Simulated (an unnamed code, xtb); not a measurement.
**Two isomers of C2H7NaSi**

Structure X: `CC[SiH2][Na]`, a singlet. Structure Y: `C[SiH2][CH2][Na]`, a singlet. Both are isolated molecules in the gas phase, relaxed with B3LYP/6-31G*; the shapes shown needn't be the lowest conformers.

X (Å):

```xyz
11

C     0.6863   -0.7618   -0.1543
C     1.0901    0.6612    0.2626
Na    0.1749    4.4974    1.2073
Si   -0.3836    1.8937    0.4578
H     0.0091   -1.2122    0.5812
H     1.5581   -1.4249   -0.2525
H     0.1629   -0.7582   -1.1178
H     1.7924    1.0801   -0.4723
H     1.6393    0.6293    1.2145
H    -1.1318    1.8096   -0.8519
H    -1.3392    1.2046    1.4035
```

Y (Å):

```yaml
atoms:
  - { symbol: C, position_ang: [0.1317, -1.3109, 0.9466] }
  - { symbol: C, position_ang: [-1.7715, 0.5052, -0.7374] }
  - { symbol: Na, position_ang: [0.0857, 1.8150, -1.1516] }
  - { symbol: Si, position_ang: [-1.5457, -0.4081, 0.8458] }
  - { symbol: H, position_ang: [0.2554, -2.0023, 0.1028] }
  - { symbol: H, position_ang: [0.2181, -1.8981, 1.8689] }
  - { symbol: H, position_ang: [0.9749, -0.6059, 0.9247] }
  - { symbol: H, position_ang: [-1.6013, 0.5511, 2.0011] }
  - { symbol: H, position_ang: [-2.5659, -1.4692, 1.1748] }
  - { symbol: H, position_ang: [-2.6267, 1.1926, -0.7095] }
  - { symbol: H, position_ang: [-1.8889, -0.1587, -1.6044] }
```

Quicker runs give these differences E(Y) − E(X): GFN2-xTB +57.6 kJ/mol; HF/STO-3G +4.0 kJ/mol (at GFN2-xTB geometries); r2SCAN-D4/def2-SVP −2.2 kJ/mol (at GFN2-xTB geometries).

Q: Which of the two would you expect CCSD(T)/def2-SVP + ΔMP2/def2-TZVPP electronic energies to favour?

A: Not settled: CCSD(T)/def2-SVP + ΔMP2/def2-TZVPP gives E(Y) − E(X) = −9.3 kJ/mol, but this leans on the basis-set step: CCSD(T) alone gives +12.0 kJ/mol.

Level by level:

| level | geometry | E(Y) − E(X) (kJ/mol) | departure from the last row (kJ/mol) | job, with rough time for the two |
| --- | --- | --- | --- | --- |
| GFN2-xTB | GFN2-xTB | +57.6 | +66.9 | optimisation |
| HF/STO-3G | GFN2-xTB | +4.0 | +13.3 | single point, 0.38 s |
| r2SCAN-D4/def2-SVP | GFN2-xTB | −2.2 | +7.1 | single point, 9 s |
| B3LYP/6-31G* | B3LYP/6-31G* | +12.2 | +21.5 | optimisation, 64 s |
| HF/def2-SVP | B3LYP/6-31G* | +9.1 | +18.4 | part of the CCSD(T) run |
| MP2/def2-SVP | B3LYP/6-31G* | +2.2 | +11.5 | part of the CCSD(T) run |
| CCSD(T)/def2-SVP | B3LYP/6-31G* | +12.0 | +21.3 | single point |
| CCSD(T)/def2-SVP + ΔMP2/def2-TZVPP | B3LYP/6-31G* | −9.3 |  | single point, 44 s |

As drawn, Y has 1 C–Si, 1 C–Na in place of 1 C–C, 1 Na–Si.

GFN2-xTB, HF/STO-3G, B3LYP/6-31G*, HF/def2-SVP, MP2/def2-SVP, CCSD(T)/def2-SVP put the two in the other order. The largest departure from CCSD(T)/def2-SVP + ΔMP2/def2-TZVPP is that of GFN2-xTB, 66.9 kJ/mol. The last row adds to CCSD(T) the change of the MP2 difference between the two basis sets, here −21.3 kJ/mol, a large step that makes the value less sure.

With harmonic frequencies from B3LYP/6-31G* (ideal gas, rigid rotor, one conformer each, 298.15 K, 1 atm): on the last row, ΔE + ΔZPE = −17.9 kJ/mol. A mode under 50 cm⁻¹ makes harmonic enthalpies and free energies unreliable, so none is given.

The correlated steps freeze 8 core orbitals; the last core shell of Na is correlated, in a basis made for valence electrons. Codes used: unnamed code, xtb 6.7.1; the last row on 1 thread of Arm Neoverse V2 on a shared host.
